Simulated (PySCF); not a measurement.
Match the calculated data to a structure.

All candidates are C5H5FO.

| technique | computed result |
| --- | --- |
| Rotational structure | rotational constants A, B, C: 4.300, 2.006, 1.368 GHz [GFN2-xTB] |
| UV, first state | lowest singlet excitation: 3.73 eV (332 nm, f = 0.001) [TDDFT CAM-B3LYP/def2-SVPD] |
| Dipole | 3.03 D [CAM-B3LYP/def2-SVPD] |
| NMR, other nuclei | isotropic shieldings of nuclei other than C and H, by class: -349 (1 O), 290 (1 F) ppm [GIAO PBE0/pcSseg-1] |
| 13C NMR | chemical shifts (computed TMS as zero) by class: 192.0 (1 C), 178.0 (1 C), 131.9 (1 C), 131.6 (1 C), 127.1 (1 C) ppm [GIAO PBE0/pcSseg-1] |
| Triplet | lowest triplet excitation (Tamm–Dancoff): 2.97 eV [TDA CAM-B3LYP/def2-SVPD] |

The electronic properties come from PySCF, for the isolated species, density fitting. Levels stand in brackets. Isolated species at its GFN2-xTB geometry (one conformer only). Each NMR value is the plain mean over a class of atoms that symmetry, rotation or inversion makes alike.

Question: Which candidate is it?
A. `C=C/C=C\C(=O)F`
B. `C=C/C(C=O)=C/F`
C. `O=CC#CCCF`
D. `C=C(C)C(F)=C=O`

Answer: B. It is `C=C/C(C=O)=C/F`. Numbering: `[CH2:1]=[CH:2]/[C:3]([CH:4]=[O:5])=[CH:6]/[F:7]`. Its formula, C5H5FO, gives 3 degrees of unsaturation: 0 rings and 3 π bonds in the structure found. 5 carbons fall into 5 classes; from least to most shielded: aldehyde carbon [C4] (192.0 ppm), vinylic C–F carbon [C6] (178.0 ppm), terminal =CH2 carbon [C1] (131.9 ppm), alkene CH carbon [C2] (131.6 ppm), fully substituted alkene carbon [C3] (127.1 ppm). The other shieldings belong to: -349 ppm, aldehyde oxygen [O5]; 290 ppm, vinyl fluorine [F7]. S1 is mainly HOMO−1→LUMO (weight 0.88); the largest Löwdin shares of the orbital it empties are 0.57 on the aldehyde oxygen, 0.15 on the aldehyde carbon, 0.09 on the formyl hydrogen and 0.09 on the fully substituted alkene carbon, of the orbital it fills 0.28 on the vinylic C–F carbon, 0.19 on the aldehyde oxygen, 0.19 on the aldehyde carbon and 0.14 on the fully substituted alkene carbon. The optimised geometry has point group Cs and is an asymmetric top.

The others, at the same levels:
- `C=C(C)C(F)=C=O` fails: its computed 13C shifts are 264.5 (1 C), 135.8 (1 C), 130.7 (1 C), 114.8 (1 C), 19.2 (1 C) ppm, rotational constant A is 3.837 GHz (against 4.300 GHz) and smallest rotational constant is 1.459 GHz (against 1.368 GHz).
- `O=CC#CCCF` fails: its computed 13C shifts are 180.7 (1 C), 104.3 (1 C), 87.5 (1 C), 86.2 (1 C), 25.0 (1 C) ppm, rotational constant A is 6.794 GHz (against 4.300 GHz) and smallest rotational constant is 0.967 GHz (against 1.368 GHz).
- `C=C/C=C\C(=O)F` fails: its computed 13C shifts are 164.7 (1 C), 162.8 (1 C), 142.1 (1 C), 140.8 (1 C), 118.3 (1 C) ppm, rotational constant A is 7.913 GHz (against 4.300 GHz) and smallest rotational constant is 1.196 GHz (against 1.368 GHz).

Each candidate is one conformer, not necessarily the lowest. The conformers computed, where there is a choice (atom-mapped SMILES and torsion angles):
- `[CH2:1]=[CH:2]/[C:3]([CH:4]=[O:5])=[CH:6]/[F:7]`: C1–C2–C3–C4 0°, C2–C3–C4–O5 0°
- `[CH2:1]=[C:2]([CH3:3])[C:4]([F:5])=[C:6]=[O:7]`: C1–C2–C4–F5 0°
- `[O:1]=[CH:2][C:3]#[C:4][CH2:5][CH2:6][F:7]`: C4–C5–C6–F7 72°
- `[CH2:1]=[CH:2]/[CH:3]=[CH:4]\[C:5](=[O:6])[F:7]`: C1–C2–C3–C4 180°, C3–C4–C5–O6 0°

Wall-clock times with 12 atoms in the input: PBE0/pcSseg-1 NMR shielding (4 runs), 10 to 41 s each; TDDFT CAM-B3LYP/def2-SVPD, 51 s; TDDFT PBE0/def2-SVPD, 64 s. They ran on one thread of Arm Neoverse V2 (where recorded). Each time covers all that its run computed. Some hosts were shared, so the times are rough.
